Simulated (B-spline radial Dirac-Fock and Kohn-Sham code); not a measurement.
**The M5-N67N67 Auger spectrum of Lr³⁺**

System: lawrencium as Lr³⁺, [Rn] 5f14, inside a Watson sphere of charge -3 and radius 1.8 Å (a model of the Madelung potential; inside it an electron's potential energy is raised by 24.0 eV).

Input of the calculation (task.json; shells as n, l, electrons):

```json
{"items": [{
  "Z": 103,
  "q": 3,
  "cfg": [[1, 0, 2], [2, 0, 2], [2, 1, 6], [3, 0, 2], [3, 1, 6], [3, 2, 10], [4, 0, 2], [4, 1, 6], [4, 2, 10], [4, 3, 14], [5, 0, 2], [5, 1, 6], [5, 2, 10], [5, 3, 14], [6, 0, 2], [6, 1, 6]],
  "A": 266,
  "rrms": 5.9465,
  "watson": [-3, 1.8],
  "do": ["binding", "quiet", "double"]
}]}
```

Launch: `python xray_run.py task.json out`

The computed values come from a radial B-spline solver: Dirac-Fock energy differences between relaxed states, corrected for Breit and QED terms. The two-hole levels come from diagonalising the Coulomb interaction among the jj configurations; intensities are independent-particle Coulomb rates. Kinetic energies are from the vacuum level. The model has no electron correlation.

```
kinetic energy (eV)  J  leading jj holes (weight)  leading LS term (weight)  intensity (%)
             3449.6  0                N6N6 (0.97)                ¹S0 (0.61)            0.2
             3463.9  2                N6N6 (0.97)                ¹D2 (0.45)            1.0
             3469.8  4                N6N6 (1.00)                ³H4 (0.69)            0.7
             3479.9  1                N6N7 (1.00)                ³P1 (1.00)            0.3
             3482.0  6                N6N7 (0.98)                ¹I6 (0.94)           41.9
             3483.8  2                N6N7 (0.95)                ³P2 (0.58)            1.5
             3489.8  3                N6N7 (1.00)                ³F3 (1.00)            2.8
             3490.2  4                N6N7 (1.00)                ¹G4 (0.37)            6.6
             3492.5  5                N6N7 (1.00)                ³H5 (1.00)            9.3
             3494.0  0                N7N7 (0.97)                ³P0 (0.61)            0.5
             3504.8  2                N7N7 (0.98)                ¹D2 (0.53)            3.5
             3511.4  4                N7N7 (1.00)                ³F4 (0.60)            9.2
             3513.1  6                N7N7 (0.98)                ³H6 (0.94)           22.5
```

The strongest line, by its leading LS label ¹I6, lies at 3482.0 eV. The mean weight of the leading component is 0.98 in jj and 0.72 in LS coupling, so jj labels describe these levels better.
